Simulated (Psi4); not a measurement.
Psi4 was given this input:
```
memory 2 GB

molecule mol {
0 3
  S    -1.458793    0.087197    0.139066
  C    -0.017193   -0.124188   -0.584844
  S     1.465240   -0.040627    0.080250
}

set basis def2-qzvpp
set reference uks

energy('tpss')
print_variables()
```

### Question
Estimate the total energy that TPSS/def2-QZVPP run with Psi4 1.11 returns for this input.

### Answer
-834.5184 Eh

### Question
What is the computed <S^2> (TPSS/def2-QZVPP)?

### Answer
2.008

### Question
Estimate the dipole moment that TPSS/def2-QZVPP returns for this input.

### Answer
0.43 D

### Question
What number of basis functions does TPSS/def2-QZVPP give?

### Answer
197

### Question
What is the computed nuclear repulsion energy (TPSS/def2-QZVPP)?

### Answer
108.7258 Eh

These values belong to the state on which the SCF converged, which isn't shown to be the lowest.
